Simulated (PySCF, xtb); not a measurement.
C3H12OSi2, SMILES CC[SiH2]C[SiH2]O. The values are those of a single conformer.

Harmonic wavenumbers (cm⁻¹) from xtb with GFN2-xTB at its own minimum, in rising order: 34, 48, 61, 121, 158, 201, 223, 250, 305, 448, 471, 564, 612, 629, 698, 699, 738, 750, 756, 783, 785, 806, 828, 886, 978, 1018, 1026, 1080, 1141, 1243, 1292, 1420, 1461, 1486, 1513, 1514, 2171, 2207, 2213, 2323, 2961, 2966, 2980, 2982, 3008, 3029, 3036, 3676.

### Question
What does B3LYP-D3(BJ)/def2-SVP (PySCF) give at its own minimum? (The exact figures need the calculation; the answer reports its results.)

### Answer
34, 59, 74, 126, 161, 192, 216, 241, 329, 474, 500, 584, 613, 695, 705, 755, 776, 804, 829, 869, 891, 917, 963, 964, 981, 989, 1018, 1045, 1076, 1251, 1263, 1384, 1399, 1432, 1475, 1479, 2191, 2194, 2202, 2250, 3020, 3022, 3028, 3063, 3087, 3098, 3102, 3875. Paired by order, the mean absolute difference is 45 cm⁻¹ and the zero-point energies are 86.6 and 88.2 kcal/mol.
